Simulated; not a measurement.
Program: an electronic-structure code. Geometries: PBE0-D4/def2-TZVP. ΔE: electronic, gas phase. CBS: MP2 limit from def2 TZ/QZ plus the TZ coupled-cluster correction, frozen cores. This one scheme is used for every species. Functionals use def2-TZVPP. No spin–orbit coupling; open shells (•) take unrestricted orbitals. For Ga outer-core shells are correlated without core-valence functions, which leaves a few kJ/mol of doubt a bond. Scalar relativity is left out up to krypton. Each species was taken in one conformer, which may not be the lowest.

Reaction (homolysis of the Ga–Si bond): `C[SiH](N)[GaH2]` → `[GaH2]`• + `C[SiH]N`•

Task: What is ΔE at CCSD(T)/CBS? (Estimate.)

Result: Computed: +304.3 kJ/mol.

Task: What do these levels give: LDA (SPW92), r2SCAN-D4, r2SCANh-D4, ωB97X-V, PBE-QIDH, PBE, r2SCAN, r2SCAN0, MP2/def2-SVP, SCS-MP2/def2-TZVPP, CCSD/def2-TZVPP, MP2/def2-QZVPP? (Best estimate.)

Result: The calculation gave: LDA (SPW92) 313.3, r2SCAN-D4 269.6, r2SCANh-D4 270.1, ωB97X-V 297.3, PBE-QIDH 288.2, PBE 268.2, r2SCAN 267.3, r2SCAN0 267.9, MP2/def2-SVP 276.2, SCS-MP2/def2-TZVPP 293.0, CCSD/def2-TZVPP 285.1, MP2/def2-QZVPP 300.9 kJ/mol.

Largest T1 diagnostic among the species: 0.015.

Leaving LDA and LC-ωPBE aside and taking each functional with its dispersion term where it has one, the values, not all of them listed here, spread over 32.0 kJ/mol, from BLYP-D4 to ωB97X-V. LDA lies +45.1 kJ/mol from PBE without D4, its usual overbinding. The D4 term adds +13.9 kJ/mol with B3LYP and +7.7 kJ/mol with PBE0; it sums over pairs of atoms, weighted by their polarisabilities, and B3LYP, whose exchange is more repulsive, gets the larger term. In def2-TZVPP, CCSD(T) changes the Hartree–Fock value by +91.8 kJ/mol (the triples alone add +5.8 kJ/mol) and MP2 changes it by +95.0 kJ/mol; breaking electron pairs costs correlation energy, which Hartree–Fock lacks.

B3LYP here is the variant with VWN-RPA as its local correlation; programs differ in this.

Wall-clock times of runs on species here (3 to 12 atoms): BLYP-D4/def2-TZVPP single point (3 runs), 1.6 to 4.4 s each on 2 to 4 threads; PBE0-D4/def2-TZVPP single point (3 runs), 1.2 to 5.5 s each on 2 to 4 threads; r2SCANh-D4/def2-TZVPP single point (3 runs), 2.7 to 9 s each on 2 to 4 threads; wB97X-V/def2-TZVPP single point (3 runs), 5.5 to 12 s each on 2 to 4 threads; MP2/def2-QZVPP single point, 30 s on 4 threads; PBE0-D4/def2-TZVP vibrational analysis (2 runs), 2.4 to 2.8 min each on 2 to 4 threads. The processor was Arm Neoverse V1 (where recorded). Some hosts were shared, and the program was a development build.
